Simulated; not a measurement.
The numbers below are computed, except where a source is named.
The dubnium ion Db+, 104 electrons, occupied as [Hg] 5f14 6p5 6d3 7s2 (not the ground configuration).

Code: a radial shooting solver on a logarithmic mesh with Libxc functionals. Model: Dirac Kohn-Sham, LDA (Slater exchange, Perdew-Wang correlation), spin-unpolarised, spherical densities, point nucleus; open shells fill j = l - 1/2 first.

Energy parts (eV):
part                       energy
total                 -1082260.49
kinetic                1465404.62
electron-nucleus      -2924338.55
Hartree                 392961.17
exchange-correlation    -16287.73

Orbitals (lengths in bohr, moments of r in powers of bohr; <r^-3> diverges for s and p1/2; r(90%) holds 90 % of the orbital's charge):
| orbital | occ. | eigenvalue (eV) | <r^2> | <r^4> | r(90%) | <r^-3> | small-component weight |
|---|---|---|---|---|---|---|---|
| 1s1/2 | 2 | -161708.8 | 0.0001744 | 9.221e-08 | 0.0208 | - | 1.76e-01 |
| 2s1/2 | 2 | -31870.65 | 0.002512 | 0.00001160 | 0.0727 | - | 4.27e-02 |
| 2p1/2 | 2 | -30832.13 | 0.001672 | 6.337e-06 | 0.0621 | - | 4.29e-02 |
| 2p3/2 | 4 | -23246.69 | 0.002826 | 0.00001577 | 0.0784 | 57720 | 3.38e-02 |
| 3s1/2 | 2 | -8377.575 | 0.01645 | 0.0004147 | 0.177 | - | 1.49e-02 |
| 3p1/2 | 2 | -7911.506 | 0.01457 | 0.0003432 | 0.169 | - | 1.49e-02 |
| 3p3/2 | 4 | -6104.018 | 0.02057 | 0.0006633 | 0.199 | 15200 | 1.22e-02 |
| 3d3/2 | 4 | -5417.352 | 0.01517 | 0.0004051 | 0.177 | 2742 | 1.21e-02 |
| 3d5/2 | 6 | -5085.645 | 0.01672 | 0.0004825 | 0.185 | 1928 | 1.15e-02 |
| 4s1/2 | 2 | -2303.457 | 0.07452 | 0.007947 | 0.368 | - | 5.68e-03 |
| 4p1/2 | 2 | -2087.042 | 0.07317 | 0.007841 | 0.367 | - | 5.57e-03 |
| 4p3/2 | 4 | -1585.476 | 0.09819 | 0.01396 | 0.424 | 4307 | 4.53e-03 |
| 4d3/2 | 4 | -1258.618 | 0.09443 | 0.01359 | 0.423 | 750.8 | 4.31e-03 |
| 4d5/2 | 6 | -1172.785 | 0.1018 | 0.01572 | 0.438 | 510.4 | 4.09e-03 |
| 4f5/2 | 6 | -741.8780 | 0.08967 | 0.01375 | 0.426 | 135.5 | 3.74e-03 |
| 4f7/2 | 8 | -717.3595 | 0.09298 | 0.01473 | 0.433 | 124.2 | 3.65e-03 |
| 5s1/2 | 2 | -560.8229 | 0.2966 | 0.1226 | 0.725 | - | 2.06e-03 |
| 5p1/2 | 2 | -469.1795 | 0.3132 | 0.1390 | 0.750 | - | 1.95e-03 |
| 5p3/2 | 4 | -332.7672 | 0.4207 | 0.2512 | 0.869 | 1162 | 1.53e-03 |
| 5d3/2 | 4 | -202.4976 | 0.4942 | 0.3637 | 0.956 | 177.3 | 1.30e-03 |
| 5d5/2 | 6 | -182.7120 | 0.5363 | 0.4292 | 0.996 | 117.7 | 1.21e-03 |
| 5f5/2 | 6 | -35.5558 | 0.9323 | 1.645 | 1.37 | 19.45 | 7.51e-04 |
| 5f7/2 | 8 | -32.1948 | 0.9903 | 1.884 | 1.42 | 17.32 | 7.15e-04 |
| 6s1/2 | 2 | -94.4482 | 1.369 | 2.675 | 1.57 | - | 5.30e-04 |
| 6p1/2 | 2 | -65.3971 | 1.652 | 4.021 | 1.74 | - | 4.39e-04 |
| 6p3/2 | 3 | -42.1337 | 2.444 | 8.955 | 2.13 | 183.1 | 2.96e-04 |
| 6d3/2 | 3 | -12.4164 | 5.348 | 50.21 | 3.28 | 13.69 | 1.35e-04 |
| 6d5/2 | 0 | -10.9633 | 6.148 | 66.67 | 3.53 | 8.364 | 1.16e-04 |
| 7s1/2 | 2 | -13.9708 | 9.106 | 123.2 | 4.11 | - | 7.71e-05 |

The highest occupied level is 6d3/2 at -12.416 eV. Summed over all electrons, <r^2> = 72.53 bohr^2, which gives a Langevin (diamagnetic) susceptibility term of -57.4 x 10^-6 cm^3/mol. The density falls to 0.001 e/bohr^3 at r = 4.48 bohr.

The calculation behind this took 0.31 s of wall time on one thread of Arm Neoverse N1. The host was shared with other jobs.
